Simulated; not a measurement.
## Relative stability

The two ends of one reaction step of C₃H₁₁In, closed shell (PBE0-D4/def2-TZVP).

A:

```
atom    x (Å)    y (Å)    z (Å)
 In1  -0.0805  -0.3293  -0.0143
  C2   1.6304  -0.6759   1.2675
  C3   0.1604  -0.4079  -2.1637
  C4  -2.0322  -0.0051   0.8629
  H5   0.8122   2.3464   0.2812
  H6   0.2257   2.5144  -0.1536
  H7   2.5566  -0.3528   0.7892
  H8   1.7183  -1.7456   1.4762
  H9   1.5221  -0.1583   2.2222
 H10   0.2263  -1.4500  -2.4880
 H11  -0.6814   0.0554  -2.6802
 H12   1.0827   0.0913  -2.4672
 H13  -2.6946   0.5258   0.1775
 H14  -1.9533   0.5607   1.7929
 H15  -2.4927  -0.9687   1.0974
```

B:

```
15
angstrom
In -0.6414 0.8273 -0.5888
C 1.7597 -0.1517 1.3851
C 0.2028 -0.3527 -2.1882
C -2.1025 -0.0279 0.7519
H 1.6962 0.9238 1.2051
H -0.2049 2.5016 -0.4314
H 1.9499 -0.6797 0.4502
H 0.8363 -0.5142 1.8382
H 2.5861 -0.3356 2.0712
H 0.1815 -1.4165 -1.9465
H -0.3787 -0.2018 -3.1017
H 1.2308 -0.0511 -2.3948
H -3.1088 0.1816 0.3793
H -2.0197 0.4076 1.7488
H -1.9873 -1.1106 0.8215
```

Program: an electronic-structure code. Basis: def2-TZVPP. Cores are frozen in the correlated methods. Filled d shells of the heavier atoms are correlated. Core potentials replace the inner electrons of the atoms past krypton. The def2 sets are not built for correlating such inner shells, so the correlated values are less sure here. B3LYP uses VWN-RPA correlation.

Q: Which structure is lower at CCSD(T), and by how much? (Judge from chemistry; the value comes from the calculation.)

A: The calculation gives: B, by 11.85 kcal/mol (electronic energy, against the other). By their contacts, A is a complex of C₃H₉In ([CH3][In]([CH3])[CH3]) + H₂ and B is a complex of C₂H₇In ([CH3][InH][CH3]) + CH₄.

All methods give the same order:

| method | E(B) − E(A) (kcal/mol) |
| --- | --- |
| SPW92 | -12.95 |
| PBE-D4 | -11.81 |
| BLYP-D4 | -12.06 |
| r2SCAN-D4 | -12.74 |
| B97M-V | -16.61 |
| PBE0-D4 | -12.86 |
| B3LYP-D4 | -13.04 |
| r2SCAN0-D4 | -13.35 |
| BHLYP-D4 | -14.42 |
| CAM-B3LYP-D4 | -13.86 |
| wB97X-V | -13.11 |
| wB97M-V | -12.72 |
| B2PLYP | -12.28 |
| PBE-QIDH | -12.32 |
| RPA on PBE | -11.73 |
| HF | -16.97 |
| MP2 | -10.06 |
| CCSD | -12.78 |
| CCSD(T) | -11.85 |

The T1 diagnostic stays at or below 0.012.

Labels in which every atom is bracketed show which atoms are joined, not bond orders.

For scale, one of the runs: CCSD(T)/def2-TZVPP, 297 basis functions, launched by `dft run in.yaml --threads 8 --pin off --events-out ev --progress --plain --max-ram 19148MiB`. Hardware: 8 CPU threads of an Intel Xeon 6975P-C, shared host. Wall time 51 s; peak host memory 12 GiB.
